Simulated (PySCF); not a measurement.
Gd(CH3)3 at several levels of theory

Computed with PySCF 2.14.0 (density fitting, no spin-orbit coupling) at the geometry relaxed with TPSS:

```xyz
13
Gd(CH3)3 (singlet in the valence; each metal's 4f electrons, 7 of them, lie in its core potential, out of spins and levels)
Gd    0.0000    0.0000    0.8321
C     2.2407    0.0005   -0.0463
H     2.3393    0.7158   -0.8921
H     3.0180    0.2951    0.6954
H     2.5428   -0.9955   -0.4380
C    -1.1208    1.9402   -0.0463
H    -1.7896    1.6680   -0.8921
H    -1.7646    2.4661    0.6954
H    -0.4092    2.6999   -0.4380
C    -1.1199   -1.9407   -0.0463
H    -0.5497   -2.3839   -0.8921
H    -1.2534   -2.7612    0.6954
H    -2.1335   -1.7043   -0.4380
```

```json
{"level": "TPSS", "basis": "Gd lcecp-1-SVP with ECP53, C def2-SVP, H def2-SVP", "state": "singlet", "HOMO (eV)": "-5.03", "gap (eV)": "2.88", "charge on Gd1 (e)": "1.06", "population of f-type functions on Gd1 (polarisation alone where 4f lies in the core)": "0.03", "dipole about the centre of mass (D)": "4.38", "largest force component (eV/Å)": "0.02"}
{"level": "TPSS", "basis": "Gd lcecp-1-TZVP with ECP53, C def2-TZVP, H def2-TZVP", "state": "singlet", "HOMO (eV)": "-5.14", "gap (eV)": "2.92", "charge on Gd1 (e)": "1.50", "population of f-type functions on Gd1 (polarisation alone where 4f lies in the core)": "0.03", "dipole about the centre of mass (D)": "4.59", "largest force component (eV/Å)": "0.30"}
```

In the lcecp rows the 4f levels are missing from HOMO and gap, and the state counts the valence alone.

Charges are Mulliken's, which hang on the basis. The relaxation used the grid (50, 194), these runs (75, 302) or, all-electron (x2c bases, spin-free X2C Hamiltonian), (99, 590).

Q: Order these levels, in the first row's basis, by the HOMO–LUMO gap they give here, smallest first.
A. B3LYP
B. CAM-B3LYP
C. PBE
D. PBE0

A: C (2.66 eV), A (3.94 eV), D (4.49 eV), B (6.40 eV).

Q: And their other results?

A: 
| level | state | HOMO (eV) | gap (eV) | charge on Gd1 (e) | population of f-type functions on Gd1 (polarisation alone where 4f lies in the core) | dipole about the centre of mass (D) | largest force component (eV/Å) |
| --- | --- | --- | --- | --- | --- | --- | --- |
| PBE | singlet | -4.95 | 2.66 | 0.93 | 0.03 | 4.05 | 0.20 |
| B3LYP | singlet | -5.93 | 3.94 | 1.04 | 0.03 | 4.44 | 0.12 |
| PBE0 | singlet | -6.18 | 4.49 | 1.12 | 0.03 | 4.53 | 0.28 |
| CAM-B3LYP | singlet | -7.50 | 6.40 | 1.10 | 0.03 | 4.74 | 0.23 |

In the first row's basis the gap widens with exact exchange: 2.7 to 2.9 eV for PBE, TPSS (none); 3.9 to 4.5 eV for B3LYP, PBE0 (a fixed share); 6.4 eV for CAM-B3LYP (rising or full at long range).

No frequency check is given that shows the relaxed geometry to be a minimum. An lcecp potential fixes the number of 4f electrons, so in runs with it no electron can move into or out of that shell.

Timing: 6 timed runs behind this (inputs of 13 atoms) took 13 to 96 s of wall time each (median 16 s), on 2 threads of Arm Neoverse N1. The hosts were shared with other jobs.
